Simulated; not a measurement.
Species: Am49+. Configuration: [Kr] 4d10. All-electron calculation, Dirac Kohn-Sham, PBE, spin-unpolarised, spherical densities, point nucleus. Program: a radial shooting solver on a logarithmic mesh with Libxc functionals.

Radial electron density D(r) = 4 pi r^2 rho(r):

```
   r/bohr * D(r) (the largest magnitude, 186, reaches the edge; | marks zero)
 0.001463 |            *
 0.001875 |                *
 0.002422 |                     *
 0.003129 |                           *
 0.004009 |                                 *
 0.005179 |                                       *
  0.00669 |                                          *
 0.008642 |                                           *
  0.01107 |                                          *
  0.01431 |                                       *
  0.01848 |                                      *
  0.02368 |                                          *
  0.03059 |                                                 *
  0.03951 |                                                      *
  0.05063 |                                                   *
  0.06541 |                                            *
  0.08449 |                                              *
   0.1083 |                                                   *
   0.1399 |                                          *
   0.1807 |                         *
   0.2315 |                      *
   0.2991 |                        *
   0.3863 |             *
    0.495 |  *
   0.6395 *
    0.826 *
    1.059 *
```

D(r) has 4 maxima, at r = 0.00824, 0.0405, 0.108, 0.278 bohr, and minima at 0.0172, 0.0714, 0.210 bohr, inside which lie 2.08, 11.00, 29.14 electrons.

The calculation behind this took 0.13 s of wall time on one thread (processor not recorded).
